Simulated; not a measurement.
A set of 12 reactions (substitution), with CCSD(T)/CBS values in kJ/mol:

| reaction | ΔE |
| --- | --- |
| `COB(O)O[SiH3]` + `NC(N)O` → `COC(N)N` + `OB(O)O[SiH3]` | -27.1 |
| `CC1CCCC1` + H₂S → `SC1CCCC1` + CH₄ | -0.5 |
| `C[CH](C)[Al]([OH])[OH]` + `[OH][Ge][F]` → `CC(C)[O][Ge][F]` + `[OH][AlH][OH]` | 47.6 |
| `COCCCl` + HI → `ClCI` + `COC` | 27.4 |
| `C[SiH2][GeH3]` + `BC(O)[SiH3]` → `BC([SiH3])OC` + `[SiH3][GeH3]` | 82.8 |
| `CS[SiH2][SeH]` + `N=C(O)Cl` → `COC(=N)Cl` + `S[SiH2][SeH]` | 52.0 |
| `O[CH2][GaH2]` + CH₃OH → `CO[CH2][GaH2]` + H₂O | -24.7 |
| `CO[SiH](C)[SiH3]` + `CSC(O)=S` → `COC(=S)SC` + `C[SiH](O)[SiH3]` | -10.2 |
| `CC1=C(C)CCC1` + `CNCO` → `CNCOC` + `CC1=CCCC1` | 52.1 |
| `C[CH2][Mg][Br]` + `OBF` → `CCOBF` + `[MgH][Br]` | 55.4 |
| `CCC(C)CO` + `B[AsH2]` → `B[AsH]CO` + `CCCC` | 10.3 |
| `CB(C)[SiH2]Cl` + `[OH][Sb]([F])[F]` → `C[O][Sb]([F])[F]` + `CB[SiH2]Cl` | 108.1 |

Program: an electronic-structure code. Geometries: PBE0-D4/def2-TZVP. ΔE: electronic, gas phase. CCSD(T)/CBS adds triple-zeta CCSD(T) − MP2 to the extrapolated MP2 energy (def2 sets, frozen cores). This one scheme is used for every species. Functionals use def2-TZVPP. Elements past krypton have def2 core potentials. For As, Br, Ga, Ge, I, Mg, Sb, Se outer-core shells are correlated without core-valence functions, which leaves a few kJ/mol of doubt a bond. Scalar relativity is left out up to krypton. Each species was taken in one conformer, which may not be the lowest.

(1) Give the mean, mean absolute and largest difference (level minus CCSD(T)/CBS, kJ/mol) for: PBE-D4, r2SCAN-D4, PBE0-D4, ωB97M-V, r2SCAN, PBE0, HF/def2-TZVPP, CCSD/def2-TZVPP, HF/def2-QZVPP, MP2/def2-QZVPP, SCS-MP2/def2-QZVPP, HF/CBS(def2), MP2/CBS(def2), CCSD/CBS(def2). (Best estimate.)

The largest T1 diagnostic in the set is 0.016, for `CSC(O)=S` (customary mark 0.02).

CCSD(T)/CBS is a level of theory with its own doubt, and the functionals carry their triple-zeta basis error, so these figures describe this set and don't rank the functionals.

## Answers

(1) The calculation gave: 
| level | mean | mean absolute | largest |
| --- | --- | --- | --- |
| PBE-D4 | -1.1 | 3.4 | -6.6 |
| r2SCAN-D4 | -1.0 | 2.8 | -10.7 |
| PBE0-D4 | 0.3 | 2.8 | -9.0 |
| ωB97M-V | -0.3 | 2.7 | -10.9 |
| r2SCAN | -1.1 | 2.7 | -10.1 |
| PBE0 | 0.4 | 2.7 | -7.4 |
| HF/def2-TZVPP | -4.4 | 10.5 | -27.6 |
| CCSD/def2-TZVPP | -0.7 | 3.8 | -8.6 |
| HF/def2-QZVPP | -4.5 | 10.5 | -28.0 |
| MP2/def2-QZVPP | 1.1 | 3.8 | 6.3 |
| SCS-MP2/def2-QZVPP | -1.1 | 1.3 | -3.4 |
| HF/CBS(def2) | -4.5 | 10.5 | -28.1 |
| MP2/CBS(def2) | 1.6 | 4.9 | 9.3 |
| CCSD/CBS(def2) | 0.5 | 1.3 | 2.5 |

Wall times of runs on species here (2 to 19 atoms): PBE-D4/def2-TZVPP single point (48 runs), 0.2 to 37 s each on 2 to 4 threads, plus one NVIDIA H100 GPU for 10 of the runs; B97M-V/def2-TZVPP single point (37 runs), 0.55 to 27 s each on 2 to 4 threads, plus one NVIDIA H100 GPU for 5 of the runs; MP2/def2-QZVPP single point (40 runs), 3.4 to 46 s each on 2 to 4 threads, plus one NVIDIA H100 GPU for 11 of the runs; PBE0-D4/def2-TZVP vibrational analysis (34 runs), 0.8 s to 3.8 min each on 2 to 4 threads, plus one NVIDIA H100 GPU for 2 of the runs. They ran on various AMD EPYC, Arm Neoverse and Intel Xeon processors (where recorded). Some hosts and some GPUs were shared, and the program was a development build.
